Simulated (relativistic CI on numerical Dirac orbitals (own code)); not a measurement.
# Radial parameters of Es⁺

Method of calculation: Dirac-Coulomb-Breit CI, KLI orbitals optimised for each configuration, a model potential for QED, valence Slater integrals scaled by 0.85, P86 correlation energy added to each configuration (own radial code, finite nucleus).

Slater integrals F^k, G^k are unscaled and averaged over j, outside the closed core [Rn]; ζ comes from projecting the Hamiltonian with its Breit term on Σ l·s of the shell.

- 5f¹¹7s: F^2(5f,5f) = 85084, F^4(5f,5f) = 55160, F^6(5f,5f) = 40371, ζ(5f) = 3785.9, G^3(5f,7s) = 3753.5 cm⁻¹; <r>(5f) = 1.159, <r^2>(5f) = 1.681, <r>(7s) = 3.639, <r^2>(7s) = 14.92 (bohr units).
- 5f¹⁰7s²: F^2(5f,5f) = 89375, F^4(5f,5f) = 58253, F^6(5f,5f) = 42740, ζ(5f) = 3985 cm⁻¹; <r>(5f) = 1.11, <r^2>(5f) = 1.504 (bohr units).
- 5f¹²: F^2(5f,5f) = 80370, F^4(5f,5f) = 51794, F^6(5f,5f) = 37807, ζ(5f) = 3579.6 cm⁻¹; <r>(5f) = 1.22, <r^2>(5f) = 1.915 (bohr units).

In this model ζ of a weakly bound d, f or g electron outside closed shells comes out too small, for d by up to a factor of two or three and at times with the wrong sign; that of an outer p electron is too small as well.

Correlation outside the listed configurations is missing or only estimated: errors of thousands of cm⁻¹ between configurations and terms are usual at this charge. Rates and lifetimes follow the computed energies and can be off by large factors. The fine structure of a lone outer electron comes out too small, for d and f at times inverted, and misplaced configurations move strength between like terms.

Averages of the first 10 configurations, taken without configuration mixing, which lowers the lowest level and can move excited configurations by several eV; other configurations of the list can lie among them:

```tsv
Configuration	Parity	States	Average energy above the lowest level (eV)
5f¹¹7s	odd	728	4.2
5f¹⁰7s²	even	1001	6.7
5f¹²	even	91	6.6
5f¹¹7p	even	2184	8.1
5f¹¹6d	odd	3640	7.0
5f¹¹7d	odd	3640	11.6
5f¹¹8s	odd	728	10.6
5f¹¹8p	even	2184	11.9
5f¹¹9s	odd	728	12.9
5f¹¹6f	even	5096	12.4
```

A run of the calculation behind this took 3.5 s (wall time) on one thread (processor not recorded).
